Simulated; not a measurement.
The numbers below are computed, except where a source is named.
Species: the carbon ion C+. Configuration: [He] 2p1 3p2 (not the ground configuration).

Level of theory: scalar-relativistic Kohn-Sham, PBE, spin-polarised, spherical densities, finite nucleus; open shells are filled with parallel spins first; Fermi nuclear charge, rms radius 2.4702 fm (a radial shooting solver on a logarithmic mesh with Libxc functionals).

Energy parts (hartree):
part                     energy
total                 -35.46135
kinetic                35.42344
electron-nucleus      -78.50733
Hartree                11.93236
exchange-correlation   -4.30982

Orbitals (lengths in bohr, moments of r in powers of bohr; <r^-3> diverges for s and p1/2; r(90%) holds 90 % of the orbital's charge):
| orbital | occ. | eigenvalue (hartree) | r(90%) | <1/r> | <r^-3> |
|---|---|---|---|---|---|
| 1s up | 1 | -11.48028 | 0.485 | 5.656 | - |
| 1s down | 1 | -11.43309 | 0.482 | 5.675 | - |
| 2p up | 1 | -1.19133 | 2.01 | 1.039 | 3.348 |
| 3p up | 2 | -0.31181 | 5.59 | 0.3569 | 0.5651 |

The highest occupied level is 3p up at -8.485 eV. Spin moment in Bohr magnetons: 3. The electron density at the nucleus is 124.9 e/bohr^3 (large components only). The density falls to 0.001 e/bohr^3 at r = 5.05 bohr.

Run time: the run behind this took 0.07 s (wall time) on one thread (processor not recorded).
